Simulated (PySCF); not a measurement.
**CH5GeNO**

The system: CH5GeNO, a carbene (divalent C1, bonded to 1 N + 1 O); neutral, singlet. The structure, one conformer, was relaxed in the gas phase by PBE0-D3(BJ)/def2-SVP. No frequency run checks that it is a minimum.

SMILES: N[C][O][GeH3]

Coordinates in Å:
```
C1      1.429   -0.851   -0.527
O2      0.154   -1.168   -0.493
Ge3    -1.328   -0.230    0.083
N4      1.705    0.363   -0.069
H5     -2.447   -1.236   -0.183
H6     -1.200    0.107    1.581
H7     -1.504    1.057   -0.746
H8      2.667    0.675   -0.067
H9      1.010    1.030    0.291
```

Shieldings: GIAO PBE0/pcSseg-2. Shifts are against computed references at the same level: C TMS (σ 184.1 ppm), H TMS (σ 31.24 ppm). Core levels by delta-SCF with SCAN, pcX-2 on the ionised atom and pcseg-1 elsewhere, spin-free X2C; from the vacuum level, for chosen atoms.

Task: Give the NMR and core-level values of the distinct atoms.

Result: 
```tsv
atoms	bonded to	σ (ppm)	δ (ppm)	core level (eV)
C1	1 N + 1 O	-108.2	292.4	1s 292.37
O2	1 C + 1 Ge	106.0	-	1s 538.42
Ge3	1 O + 3 H	1497.2	-	-
N4	1 C + 2 H	109.7	-	1s 406.25
H5 H6 H7	1 Ge	26.06	5.19	-
H8	1 N	24.99	6.26	-
H9	1 N	25.13	6.12	-
```

Values are those of this one static structure, with the three H of a rotating XH3 group averaged; atoms that internal rotation interchanges would show their mean in an NMR spectrum.

The core-hole state of C1 is spin-contaminated (⟨S²⟩ 0.80 against 0.75 for a pure doublet), so that value and differences from it are less sure.

Task: By CAM-B3LYP/def2-SVPD (TDDFT singlets, Tamm-Dancoff triplets, ionisation by delta-SCF), where does absorption start, and what does vertical ionisation take?

Result: The lowest singlet lies at 4.65 eV (f 0.012), the strongest of the first 6 at 5.35 eV (f 0.172), the lowest triplet at 2.99 eV; vertical ionisation takes 8.10 eV.

Shieldings and excitations lack spin-orbit coupling, which matters at and next to atoms heavier than Zn.

The 3 runs behind this took 59 s in all, one thread each of Arm Neoverse V2 on a shared host, launched as `OMP_NUM_THREADS=1 python cluster_run.py task.json out`.
